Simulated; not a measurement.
Values are calculated unless marked as measured or tabulated.
Species: the actinium ion Ac25+. Configuration: [Kr] 4d10 4f14 5s2 5p2. Level of theory: Dirac Kohn-Sham, LB94 model potential, spin-unpolarised, spherical densities, finite nucleus; open shells fill j = l - 1/2 first; Fermi nuclear charge, rms radius 5.6697 fm (a radial shooting solver on a logarithmic mesh with Libxc functionals).

Unscreened Slater integrals over Kohn-Sham orbitals (cm^-1). Large and small components are both included. Empty in this configuration: 5p3/2.

integral,value
"F0(5p1/2,5p1/2)",289730
"F0(5p1/2,5s1/2)",293260
"G1(5p1/2,5s1/2)",202740
"F0(5p1/2,4f7/2)",348610
"G4(5p1/2,4f7/2)",38601
"F0(5p1/2,4f5/2)",349550
"G2(5p1/2,4f5/2)",41893
"F0(5p1/2,5p3/2)",278160
"G2(5p1/2,5p3/2)",143150
"F0(5s1/2,5s1/2)",297000
"F0(5s1/2,4f7/2)",355140
"G3(5s1/2,4f7/2)",43240
"F0(5s1/2,4f5/2)",356110
"G3(5s1/2,4f5/2)",42280
"F0(5s1/2,5p3/2)",281150
"G1(5s1/2,5p3/2)",183360
"F0(4f7/2,4f7/2)",538940
"F2(4f7/2,4f7/2)",278430
"F4(4f7/2,4f7/2)",179870
"F6(4f7/2,4f7/2)",131000
"F0(4f7/2,4f5/2)",542580
"F2(4f7/2,4f5/2)",279910
"F4(4f7/2,4f5/2)",180740
"G2(4f7/2,4f5/2)",277580
"G4(4f7/2,4f5/2)",179300
"G6(4f7/2,4f5/2)",130580
"F0(4f7/2,5p3/2)",327790
"F2(4f7/2,5p3/2)",108020
"G2(4f7/2,5p3/2)",33501
"G4(4f7/2,5p3/2)",31339
"F0(4f5/2,4f5/2)",546320
"F2(4f5/2,4f5/2)",281510
"F4(4f5/2,4f5/2)",181710
"F0(4f5/2,5p3/2)",328610
"F2(4f5/2,5p3/2)",106970
"G2(4f5/2,5p3/2)",32818
"G4(4f5/2,5p3/2)",30750
"F0(5p3/2,5p3/2)",268480
"F2(5p3/2,5p3/2)",144650

The calculation behind this took 0.15 s on one thread (processor not recorded).
